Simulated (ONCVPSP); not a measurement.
**thorium: variants of one ONCV potential**

Base potential:

ONCVPSP 4.0.1 input, shortened (lines: element, Z, core and valence counts, functional; n l f; lmax; l rc ep ncon nbas qcut; lloc lpopt rc5 dvloc0; l nproj debl; icmod fcfact rcfact), LDA (Perdew-Zunger), scalar-relativistic:

```
  Th 90.00   13    5        3      upf
    1    0    2.00
    2    0    2.00
    2    1    6.00
    3    0    2.00
    3    1    6.00
    3    2   10.00
    4    0    2.00
    4    1    6.00
    4    2   10.00
    4    3   14.00
    5    0    2.00
    5    1    6.00
    5    2   10.00
    6    0    2.00
    6    1    6.00
    6    2    2.00
    7    0    1.75
    7    1    0.25
    3
    0    2.65    0.00    4    9    6.00
    1    3.50    0.00    4    7    4.30
    2    2.85    0.00    4    7    3.90
    3    3.50    0.41    3    7    3.30
    4    5    2.05    0.00
    0    2    1.70
    1    3    0.60
    2    3    2.20
    3    2    1.10
    0    0.00    0.00
```

In the f channel the program set the typed energies aside and used -0.159, 0.941 Ha.

Cutoffs, loose and tight: the cutoffs (Ha) at which the residual kinetic energy of the hardest occupied pseudo-wave falls to 1 and 0.1 mHa per electron. They do not see the model core or the augmentation charge, which bear on the density cutoff. Test errors are all-electron minus pseudo excitation energies from the reference, over the configurations 6s2 6p6 6d2 7s2 7p0; 6s2 6p6 6d2 7s1 7p0; 6s2 6p6 6d2 7s0 7p0; 6s2 6p6 6d2 7s0 7p1. A dash means not determined; rows that change the core or the reference have their own tests.

For the base: The cutoffs count occupied waves only; projector 2 of the f channel, the hardest unoccupied one, needs 30 Ha at the loose tolerance.

| change | outcome | cutoff, loose | cutoff, tight | bound ghosts | GHOST(+) flags above zero | largest test error (meV) |
| --- | --- | --- | --- | --- | --- | --- |
| base | generated, projector energies reset by the program | 10 Ha | 12 Ha | none | s | -7.5 |
| core correction Teter function, parameters optimised by the program | generated, projector energies reset by the program | 10 Ha | 12 Ha | none | s | -9.9 |
| all radii scaled by about 1.14 (s 3.02, p 3.98, d 3.24, f 3.98 bohr); local potential polynomial inside 2.34 bohr (lpopt 5, dvloc0 0 Ha) | generated, projector energies reset by the program | 8.6 Ha | 11 Ha | none | none | -9.1 |
| local potential polynomial inside 2.05 bohr (lpopt 5, dvloc0 8.5 Ha) | generated, projector energies reset by the program | 10 Ha | 12 Ha | none | s | -7.8 |
| p: nproj 4 | generated, projector energies reset by the program | 10 Ha | 12 Ha | none | s, p | -7.5 |
| p: qcut 3.9 | generated, projector energies reset by the program | 10 Ha | 12 Ha | none | s | -7.6 |
| d: debl 1.3 | generated, projector energies reset by the program | 10 Ha | 12 Ha | none | s | -7.5 |
| p: rc 3.34 | generated, projector energies reset by the program | 10 Ha | 12 Ha | none | s | -7.5 |
| s: qcut 6.6; p: qcut 4.8; d: qcut 4.3; f: qcut 3.7 | generated, projector energies reset by the program | 11 Ha | 14 Ha | none | s | -6.7 |
| fully relativistic | generated, projector energies reset by the program | 10 Ha | 12 Ha | none | s | -1.9 |

**Question.** What comes out with this change to the base: reference 6s2 6p6 6d1; waves 6s: rc 2.65 bohr, ncon 4, nbas 9, qcut 6 1/bohr, 2 projectors, debl 1.7 Ha; 6p: rc 3.50 bohr, ncon 4, nbas 7, qcut 4.3 1/bohr, 3 projectors, debl 0.6 Ha?

**Answer.** outcome: generated, projector energies reset by the program; cutoff, loose: 10 Ha; cutoff, tight: 12 Ha; bound ghosts: none; GHOST(+) flags above zero: s; largest test error (meV): +1494.

Cost: 11 timed runs behind this took 6.4 to 12 s of wall time each (median 7.5 s), on one thread (processor not recorded).
